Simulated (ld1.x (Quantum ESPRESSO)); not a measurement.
# polonium: one change to an RRKJ potential, before and after

```
Element                 : Po
Generator               : ld1.x (Quantum ESPRESSO) 7.5
Type                    : norm-conserving RRKJ (Kleinman–Bylander form)
Functional              : PBE
Relativity              : fully relativistic
Frozen core             : [Xe] 4f14 5d10
Valence charge          : 6
Reference configuration : 6s2 6p1 (charge +3)
Partial waves           : 6p (bound): rc 1.75 bohr; 6s (bound): rc 1.35 bohr
Local potential         : the s channel
Core correction         : a·sin(br)/r model core inside 1.35 bohr
rho0                    : 0.02
```

Open shells are filled in proportion to 2j + 1 (rel_dist='average').

Change: core correction a·sin(br)/r model core inside 1.64 bohr.

Cutoffs: the cutoffs (Ry, on a coarse ladder) from which the occupation-weighted sum of valence levels, in a spherical-Bessel basis at the reference potential, stays within 10 and 1 mRy of its value at 400 Ry; they do not see the model core or the augmentation charge, which bear on the density cutoff. Errors are all-electron minus pseudo energies relative to the spin-unpolarised reference configuration.

How do hardness, ghosts and transferability respond?

The potential gets neither clearly harder nor softer (120 Ry and 200 Ry → 120 Ry and 200 Ry); both files keep a bound ghost (p); of the 7 tests that both files solve, the error grows in 0 and shrinks in 2 by more than 15 % and 0.3 meV (median size 95.3 → 77.6 meV). A wider model core is smoother and lowers the density cutoff, which this test does not measure.

| quantity | base | changed |
| --- | --- | --- |
| cutoff, loose | 120 Ry | 120 Ry |
| cutoff, tight | 200 Ry | 200 Ry |
| bound ghosts | p3/2, p1/2 | p3/2, p1/2 |
| error for 6s2 6p4, meV [ΔE -52.33 eV] | -116 | -111 |
| error for 6s2 6p3, meV [ΔE -42.94 eV] | -75 | -72 |
| error for 6s2 6p2, meV [ΔE -25.75 eV] | -26 | -25 |
| error for 6s2 6p0, meV [ΔE 34.88 eV] | -43 | -40 |
| error for 6s0 6p6, meV [ΔE -29.69 eV] | -142 | -96 |
| error for 6s1 6p5, meV [ΔE -41.16 eV] | -95 | -78 |
| error for 6s2 6p3.5, meV [ΔE -48.56 eV] | -98 | -94 |
| s: phases at 1.89 bohr within 0.05 rad from the reference energy up to (Ry; the scan ends near 5) | -2.5 | -2.5 |
| p1/2: phases at 1.89 bohr within 0.05 rad from the reference energy up to (Ry; the scan ends near 5) | to the end of the scan | to the end of the scan |
| p3/2: phases at 1.89 bohr within 0.05 rad from the reference energy up to (Ry; the scan ends near 5) | to the end of the scan | to the end of the scan |

 A true bound ghost makes a file unfit for plane-wave use even where its test errors are small: the radial tests pick states by their node count and pass the ghost by.

The phases are scanned on a grid, which can step over a narrow ghost, so a range of agreement may be shorter than given.

Cost: of two timed runs behind this, the shorter needed 1.9 s of wall time and the longer 2 s, on one thread (processor not recorded).
